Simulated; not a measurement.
Rh3+, configuration [Kr] 4d6 (the NIST ground configuration). All-electron calculation, scalar-relativistic Kohn-Sham, PBEsol, spin-unpolarised, spherical densities, finite nucleus; Fermi nuclear charge, rms radius 4.4945 fm. Program: a radial shooting solver on a logarithmic mesh with Libxc functionals.

Unscreened Slater integrals over Kohn-Sham orbitals (eV). Empty in this configuration: 5s.

integral,value
"F0(4d,4d)",18.007
"F2(4d,4d)",9.0660
"F4(4d,4d)",5.9500
"F0(4d,4p)",20.057
"F2(4d,4p)",9.9453
"G1(4d,4p)",12.501
"G3(4d,4p)",7.6540
"F0(4d,4s)",20.697
"G2(4d,4s)",9.1684
"F0(4d,3d)",24.301
"F2(4d,3d)",4.6631
"F4(4d,3d)",2.0420
"G0(4d,3d)",1.4838
"G2(4d,3d)",1.6998
"G4(4d,3d)",1.2878
"F0(4d,5s)",11.917
"G2(4d,5s)",2.1287
"F0(4p,4p)",23.005
"F2(4p,4p)",12.088
"F0(4p,4s)",23.994
"G1(4p,4s)",16.293
"F0(4p,3d)",29.800
"F2(4p,3d)",7.0243
"G1(4p,3d)",2.2378
"G3(4p,3d)",2.1764
"F0(4p,5s)",12.380
"G1(4p,5s)",0.96326
"F0(4s,4s)",25.142
"F0(4s,3d)",32.054
"G2(4s,3d)",2.6206
"F0(4s,5s)",12.515
"G0(4s,5s)",0.63993
"F0(3d,3d)",66.841
"F2(3d,3d)",33.142
"F4(3d,3d)",21.106
"F0(3d,5s)",13.445
"G2(3d,5s)",0.35242
"F0(5s,5s)",9.9819

Derived for the open shells (J is the average intra-shell exchange parameter used in DFT+U). 4d: Racah B = F2/49 - 5 F4/441 = 0.1176 eV, C = 35 F4/441 = 0.4722 eV, C/B = 4.02, F4/F2 = 0.656, J = (F2 + F4)/14 = 1.073 eV.

Time and hardware: the run behind this took 0.13 s of wall time on one thread (processor not recorded).
